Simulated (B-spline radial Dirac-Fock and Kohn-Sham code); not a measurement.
## The Bh atom: differential elastic cross section for electrons at 225 eV

Level of theory: relativistic (Dirac) partial waves in the static field of the Dirac-Fock atom with Furness-McCarthy exchange, without polarisation or absorption potentials; a radial B-spline solver. Below a few hundred eV the neglected polarisation potential matters, most of all at small angles.

Input of the calculation (task.json; shells as n, l, electrons):

```json
{"items": [{
  "Z": 107,
  "q": 0,
  "cfg": [[1, 0, 2], [2, 0, 2], [2, 1, 6], [3, 0, 2], [3, 1, 6], [3, 2, 10], [4, 0, 2], [4, 1, 6], [4, 2, 10], [4, 3, 14], [5, 0, 2], [5, 1, 6], [5, 2, 10], [5, 3, 14], [6, 0, 2], [6, 1, 6], [6, 2, 5], [7, 0, 2]],
  "A": 270,
  "rrms": 5.9733,
  "do": "elastic",
  "energies": [[225.0, 0]],
  "theta": [0, 10, 20, 30, 40, 50, 60, 70, 80, 90, 100, 110, 120, 130, 140, 150, 160, 170, 180]
}]}
```

Launch: `python xray2_run.py task.json out`

```tsv
θ (°)	dσ/dΩ (a₀²/sr)	Sherman function
0	101	0.000
10	36.5	0.005
20	1.66	-0.078
30	1.04	-0.111
40	0.875	0.106
50	0.200	0.715
60	0.203	0.031
70	0.269	-0.519
80	0.445	-0.355
90	0.780	-0.080
100	0.652	0.055
110	0.140	0.388
120	0.158	0.040
130	0.650	-0.062
140	0.568	-0.081
150	0.0712	-0.378
160	0.711	-0.016
170	2.67	-0.002
180	3.80	0.000
```

The total elastic cross section is 15.4 a₀², the first transport cross section 6.52 a₀² and the second, weighted with (3/2) sin²θ, 5.92 a₀². The mean deflection is ⟨1 − cos θ⟩ = 0.423, and 21 % of the collisions scatter beyond 90°.

On this grid of angles the cross section has minima near 50°, 110°, 150°, from interference among the few low partial waves with large phase shifts.
